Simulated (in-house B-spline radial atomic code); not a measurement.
CAM-B3LYP excitations of neutral radium

Method: CAM-B3LYP. Computed with a B-spline radial code for spherical atoms: linear response of the closed shell [Rn] 7s2 with the functional's adiabatic kernel; scalar-relativistic (spin-free one-electron X2C), finite nucleus, no spin-orbit coupling, no double excitations, S, P, D and F terms only; shells from n = 5 respond.

Spin-orbit coupling is strong here, so these LS terms don't match observed levels.

Command:
```bash
python run_td.py task.json out
```
Settings (radii: box in bohr, nucleus in fm):
```
Z                        88
electrons                88
configuration            [Rn] 7s2
hamiltonian              x2c
method                   camb3lyp
box_radius               75
rms_radius               5.7211
intervals                76
```

Time taken, with all properties: 6.3 s on 1 thread of Arm Neoverse N1 (shared host).

The lowest states, in the order of their Tamm-Dancoff energies; the method's threshold (minus the highest occupied level) is 4.469 eV. Labels give the largest channel, * marks a mixed state, and oscillator strengths are full-response dipole values. Measured ¹D terms are left out, since they can mix with doubly excited terms. Semilocal kernels can invert the small singlet-triplet splittings of Rydberg terms. Energies in eV:

```csv
state,full response,Tamm-Dancoff,oscillator strength,measured (J-weighted term)
7s → 6d 3D,1.662,1.694,-,1.769
7s → 7p 3P,1.870,1.917,-,1.908
7s → 6d 1D,2.232,2.278,-,-
7s → 7p 1P,?,?,?,?
7s → 8s 3S,3.192,3.194,-,3.317
7s → 8s 1S,3.301,3.311,-,-
7s → 8p 3P,3.677,3.680,-,3.928
7s → 7d 1D,?,?,-,-
7s → 7d 3D,3.759,3.761,-,-
7s → 8p 1P,3.743,3.762,0.154,-
7s → 9s 3S,3.910,3.911,-,-
7s → 9s 1S,3.943,3.946,-,-
```

Problem. Where does 7s → 7p 1P lie?

Solution. At 2.646 eV in full response, 2.735 eV in Tamm-Dancoff, oscillator strength 1.98; measured 2.568 eV.

Problem. Where does 7s → 7d 1D lie?

Solution. At 3.717 eV in full response, 3.719 eV in Tamm-Dancoff.

Problem. How large is the singlet-triplet splitting of 7s → 6d (D terms) in Tamm-Dancoff?

Solution. 0.583 eV, from the unrounded values.

Problem. What polarisabilities and dispersion coefficient does the method give?

Solution. Dipole 237.1 bohr³, quadrupole 7133 bohr⁵, C6 4668 hartree·bohr⁶ for two such species. Recommended dipole value: 246 ± 4 bohr³ (Schwerdtfeger and Nagle, table of static dipole polarizabilities (2023 update)), which includes relativity and correlation.
